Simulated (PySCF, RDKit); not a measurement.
Constitutional and geometric isomers with formula C2H4OS. All species are isolated molecules in the gas phase. One relaxed conformer stands for each flexible species; it need not be the lowest. Strings in code marks are SMILES.

Quantity: electronic energy of isomers of C2H4OS relative to `CC(=O)S` (O–C–S–H torsion 0°), in eV. Force-field values (RDKit) are differences of steric energies, which aren't made for comparing isomers with other bonds.

Level 1: PBE-D3(BJ)/def2-TZVP // r2SCAN-D4/def2-TZVP (PySCF)
Level 2: r2SCAN-D4/def2-TZVP (PySCF)
Level 3: PBE/6-31G* // r2SCAN-D4/def2-TZVP (PySCF)
Level 4: MMFF94, relaxed from the DFT geometry (RDKit)

```tsv
species	level 1	level 2	level 3	level 4
`COC=S` (C–O–C–S torsion 0°)	0.81	0.82	0.62	(withheld)
`O/C=C\S` (H–O–C–C torsion 0°, C–C–S–H torsion -99°)	(withheld)	0.86	1.02	(withheld)
`C1OCS1`	1.64	1.71	1.52	(withheld)
`O/C=C/S` (H–O–C–C torsion -180°, C–C–S–H torsion 0°)	1.15	1.19	1.39	(withheld)
`CC(O)=S` (S–C–O–H torsion 0°)	0.156	0.148	0.142	-0.083
```

Question: Fill in the missing entries.

Answer: 
- `COC=S` (C–O–C–S torsion 0°), level 4: 0.55
- `O/C=C\S` (H–O–C–C torsion 0°, C–C–S–H torsion -99°), level 1: 0.82
- `O/C=C\S` (H–O–C–C torsion 0°, C–C–S–H torsion -99°), level 4: 0.51
- `C1OCS1`, level 4: 0.58
- `O/C=C/S` (H–O–C–C torsion -180°, C–C–S–H torsion 0°), level 4: 0.69
